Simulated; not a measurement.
One composition, many first guesses: [Al(OH)4]−, drawn as [OH][Al-]([OH])([OH])[OH]. Multiplicity 1 throughout.

Start A:

```xyz
9

Al    -0.0341     0.1086     0.0604
O      1.5595    -0.3015    -0.5390
H      1.7359    -0.3075    -1.4696
O      0.1259     0.2877     1.7905
H      0.9834     0.1532     2.1684
O     -0.5587     1.5636    -0.7592
H     -1.3520     1.5251    -1.2776
O     -1.2392    -1.1213    -0.2501
H     -1.2204    -1.9081     0.2762
```
Charge -1, spin multiplicity 1.

Level of theory: PBE0/def2-TZVPD, restricted.

```
                                                          start                                                                                                            first stationary point  final structure  point group; torsions O2-Al1-O4-H5, O2-Al1-O6-H7 (°)  ΔE (kcal/mol)
-  ------------------------------------------------------------  --------------------------------------------------------------------------------------------------------------------------------  ---------------  ----------------------------------------------------  -------------
A    torsions set: O2-Al1-O4-H5 = 0 deg, O2-Al1-O6-H7 = 120 deg                                                                                                                           minimum       same bonds                                           S4; 22, 147            0.0
B    torsions set: O2-Al1-O4-H5 = 120 deg, O2-Al1-O6-H7 = 0 deg                                                                                                                           minimum       same bonds                                            S4; 96, 22            0.0
C  torsions set: O2-Al1-O4-H5 = 120 deg, O2-Al1-O6-H7 = 120 deg                                                                                                                           minimum       same bonds                                          C1; 145, 127            1.2
D                         flat 2D drawing taken as the geometry  first-order saddle (C2v; mode on H/O; against the end: Al–O 1.78/1.83 against 1.77 Å; sorted bond angles differing by up to 62°)       same bonds                                          S4; -22, -96            0.0
E  torsions set: O2-Al1-O4-H5 = 120 deg, O2-Al1-O6-H7 = -60 deg                                                                                                                           minimum       same bonds                                            S4; 96, 22            0.0
F   torsions set: O2-Al1-O4-H5 = -60 deg, O2-Al1-O6-H7 = 60 deg                                                                                                                           minimum       same bonds                                           S4; 22, 147            0.0
G                       reference geometry (rough xTB geometry)                                                                                                                           minimum       same bonds                                           S4; 22, 146            0.0
```

A symmetric start tends to keep its symmetry and may stop on a saddle point; such points were followed down their imaginary modes. ΔE is the electronic energy of the final structure above the lowest one found. Bonds are judged by distance (1.2 times the sum of covalent radii, 1.32 for bridging hydrogen, 1.5 where pieces are held stiffly; atoms across a flat four-ring of two O, N, S or halogen bridges, and doubly bridged s-block atoms, are not joined). An optimiser finds the nearest stationary point, so a lower structure may exist.
